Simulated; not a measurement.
Program: an electronic-structure code.

A structure relaxed at PBE0-D4/def2-TZVP, charge 0, multiplicity 1:

Cartesian coordinates in Å:
```
C 0.7794 1.6894 -0.8638
C 0.5605 0.3897 -0.7388
B 0.1826 -0.9817 -1.1635
Cl -0.1909 -2.1249 -2.3913
C 0.2700 -0.6468 0.3352
C -0.9020 -0.4825 1.2792
H 0.8624 2.3483 -0.0025
H 0.8842 2.1487 -1.8424
H 1.1765 -1.0202 0.8237
H -0.6732 0.2271 2.0790
H -1.1693 -1.4369 1.7388
H -1.7802 -0.1102 0.7464
```

(1) Give its formula and SMILES.

(2) Summarise the bond lengths by kind.

Results:

(1) C4H6BCl, `C=C1B(Cl)C1C`.

(2) 3 × C–C 1.324 to 1.521 Å; 6 × C–H 1.086 to 1.095 Å; 2 × B–C 1.485 to 1.538 Å; 1 × B–Cl 1.719 Å.

Wall time of a run on this molecule: PBE0-D4/def2-TZVP vibrational analysis, 2 min. It ran on 4 threads (processor not recorded). Development build of the program.
